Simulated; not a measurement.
The gradient vanishes at this geometry of PbH3.

```xyz
4

Pb     0.0000     0.0000     0.0000
H      1.7054     0.0000     0.0000
H     -0.8528     1.4770     0.0000
H     -0.8528    -1.4770     0.0000
```
Charge 0, spin multiplicity 2.

Task: Is this stationary point a minimum or a saddle point for frozen-core MP2/def2-TZVP with def2 ECPs, unrestricted? Give the evidence from the Hessian.

Result: First-order saddle, 726i cm⁻¹. Modes (cm⁻¹): 726i, 581, 581, 2027, 2056, 2056. The lowest imaginary mode moves mainly H2, H3, H4. Stepping along it and relaxing lowers the energy by 0.347 eV: the bonds are kept, in a shape that is pyramidal, angles summing to 328° (that point against this one: H–Pb 1.75 against 1.71 Å; sorted bond angles differing by up to 11°), and the point group is then C3v (minimum). At the final point <S²> of the reference = 0.76. Spin–orbit coupling is left out, which matters for heavy atoms.
